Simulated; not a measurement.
Results of a calculation; reference values are marked as such.
Species: the sulfur ion S+. Configuration: [Ne] 3s2 3p3.

Code: a radial shooting solver on a logarithmic mesh with Libxc functionals. Model: non-relativistic Kohn-Sham, exchange-only r2SCAN, spin-polarised, spherical densities, point nucleus; open shells are filled with parallel spins first; meta-GGA in the generalised Kohn-Sham scheme.

Energy parts (eV):
part                  energy
total             -10807.622
kinetic            10807.622
electron-nucleus  -25579.921
Hartree             4638.819
exchange            -674.140

Orbitals (lengths in bohr, moments of r in powers of bohr; <r^-3> diverges for s and p1/2):
| orbital | occ. | eigenvalue (eV) | <1/r> | <r^-3> | <r^4> | <r^2> |
|---|---|---|---|---|---|---|
| 1s up | 1 | -2422.502 | 15.56 | - | 0.0004193 | 0.01273 |
| 1s down | 1 | -2421.860 | 15.56 | - | 0.0004188 | 0.01273 |
| 2s up | 1 | -226.2441 | 3.064 | - | 0.1355 | 0.2727 |
| 2s down | 1 | -225.8106 | 3.060 | - | 0.1339 | 0.2723 |
| 2p up | 3 | -170.0710 | 2.956 | 80.59 | 0.1299 | 0.2445 |
| 2p down | 3 | -169.2651 | 2.954 | 80.37 | 0.1274 | 0.2437 |
| 3s up | 1 | -29.4881 | 0.8253 | - | 15.88 | 3.129 |
| 3s down | 1 | -23.9124 | 0.8171 | - | 17.69 | 3.253 |
| 3p up | 3 | -17.9345 | 0.7145 | 6.268 | 29.05 | 4.109 |
| 3p down | 0 | -12.7160 | 0.6952 | 5.966 | 35.04 | 4.438 |

The highest occupied level is 3p up at -17.934 eV. Spin moment in Bohr magnetons: 3. For comparison, the ionisation energy in NIST's Atomic Spectra Database is 23.338 eV (measured). In exact Kohn-Sham theory the highest level is minus the ionisation energy, but local and semilocal functionals leave it too shallow, through self-interaction and a potential that decays too fast; potentials with the right tail come closer. Summed over all electrons, <r^2> = 20.75 bohr^2, which gives a Langevin (diamagnetic) susceptibility term of -16.4 x 10^-6 cm^3/mol. Virial ratio -V/T = 2.00000. The spin density at the nucleus is 0.0397 e/bohr^3 (1s -0.4217, 2s 0.3509, 3s 0.1105), a Fermi contact field of 2.08 T. The density falls to 0.001 e/bohr^3 at r = 3.68 bohr. The electron density at the nucleus is 2673 e/bohr^3.

Time and hardware: the run behind this took 0.08 s of wall time on one thread (processor not recorded).
